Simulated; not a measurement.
Sn II, 49 electrons, occupied as [Kr] 4d9.5 5s2 5p1.5 (fractional occupations, a model configuration). Calculated with a radial shooting solver on a logarithmic mesh with Libxc functionals: Dirac Kohn-Sham, BLYP, spin-unpolarised, spherical densities, finite nucleus; open shells fill j = l - 1/2 first; Fermi nuclear charge, rms radius 4.6519 fm.

Normalised radial functions P(r) = r R(r) (large component), r in bohr:

```
   r/bohr * 4p3/2, o 5p3/2 (the largest magnitude, 1.22, reaches the edge; | marks zero, & curves that meet)
 0.001806                             &
 0.002409                             &
 0.003213                             &
 0.004285                             &
 0.005761                             &
 0.007684                             o*
  0.01025                             o*
  0.01378                             |o*
  0.01838                             |o *
  0.02451                             |o  *
  0.03269                             | o   *
  0.04396                             | o     *
  0.05863                             |  o      *
  0.07819                             |  o     *
   0.1051                             |o   *
   0.1402                           *o|
    0.187                  *       o  |
   0.2494              *          o   |
   0.3354                   *       o |
   0.4473                             | o  *
   0.5966                             |     o              *
   0.8021                             |     o                    *
     1.07                             o                    *
    1.427                      o      |          *
    1.903                o            |   *
    2.559              o              |*
    3.412                  o          *
    4.551                      o      *
    6.119                           o *
    8.161                            o*
```

4p3/2: eigenvalue -98.231 eV, 2 radial nodes at r = 0.131, 0.410 bohr, <r> = 0.892 bohr, 90 % of the charge inside 1.31 bohr. 5p3/2 (empty): eigenvalue -10.671 eV, 3 radial nodes at r = 0.130, 0.398, 1.09 bohr, <r> = 2.86 bohr, 90 % of the charge inside 4.27 bohr.

The run behind this took 0.19 s of wall time on one thread of Arm Neoverse N1. The host was shared, so the time is rough.
